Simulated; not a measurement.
Molecule: N4H, charge 1, multiplicity 1. SMILES: N#N.N#[NH+]
Geometry from a B3LYP-D3(BJ)/def2-TZVP optimisation:
```xyz
5

N      0.0000     0.0000    -2.3701
N      0.0000     0.0000    -1.2824
H      0.0000     0.0000     0.0000
N      0.0000     0.0000     1.2824
N      0.0000     0.0000     2.3701
```
Charge +1, spin multiplicity 1.

Quantity: vertical ionisation energy (to the doublet state of charge +2; each state is the SCF solution reached for its spin; for the doublet the Hartree-Fock reference is unstable and T1 is 0.029), in eV. Cores are frozen in the correlated levels unless marked. Open shells are spin-unrestricted. No spin-orbit coupling. No relativistic terms. 

```tsv
level	program	vertical ionisation energy (eV)
PBE/def2-TZVPD	unnamed code	21.12
r2SCAN/def2-TZVPD	unnamed code	21.47
B3LYP/def2-TZVPD	unnamed code	21.94
PBE0/def2-TZVPD	unnamed code	…
wB97M-V/def2-TZVPD	unnamed code	…
CCSD/aug-cc-pVDZ	unnamed code	22.50
```

### Question
What belongs in the gaps?

### Answer

- PBE0/def2-TZVPD, vertical ionisation energy (eV): 21.98
- wB97M-V/def2-TZVPD, vertical ionisation energy (eV): 22.64
